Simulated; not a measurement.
Ra40+, configuration [Kr] 4d10 5p2 (not the ground configuration). Method: Dirac Kohn-Sham, LDA (Slater exchange, Perdew-Wang correlation), spin-unpolarised, spherical densities, finite nucleus; open shells are shared between the two j in proportion to 2j + 1; Fermi nuclear charge, rms radius 5.7211 fm; computed with a radial shooting solver on a logarithmic mesh with Libxc functionals.

Normalised radial functions P(r) = r R(r) (large component), r in bohr:

r           4p3/2    4d5/2
0.001816   0.0172   0.0002
0.002346   0.0273   0.0004
0.00303    0.0429   0.0007
0.003946   0.0679   0.0015
0.005097   0.1047   0.0031
0.006584   0.1588   0.0064
0.008505   0.2360   0.0128
0.01107    0.3451   0.0257
0.01431    0.4807   0.0497
0.01848    0.6368   0.0935
0.02387    0.7867   0.1700
0.03083    0.8764   0.2957
0.04015    0.8199   0.4928
0.05186    0.5320   0.7487
0.067     -0.0148   1.0261
0.08654   -0.6986   1.2145
0.1127    -1.2006   1.1271
0.1456    -1.0603   0.5991
0.188     -0.1330  -0.3486
0.2429     1.1577  -1.3727
0.3138     1.9639  -1.9268
0.4086     1.7661  -1.6928
0.5278     0.9709  -0.9784
0.6817     0.3162  -0.3535
0.8806     0.0550  -0.0718
1.147      0.0040  -0.0064
1.481      0.0001  -0.0002
1.913      0.0000  0.0000

4p3/2: eigenvalue -2348.1 eV, 2 radial nodes at r = 0.0666, 0.193 bohr, <r> = 0.348 bohr, 90 % of the charge inside 0.498 bohr. 4d5/2: eigenvalue -2082.9 eV, 1 radial node at r = 0.173 bohr, <r> = 0.345 bohr, 90 % of the charge inside 0.504 bohr.

Time and hardware: the run behind this took 0.15 s on one thread (processor not recorded).
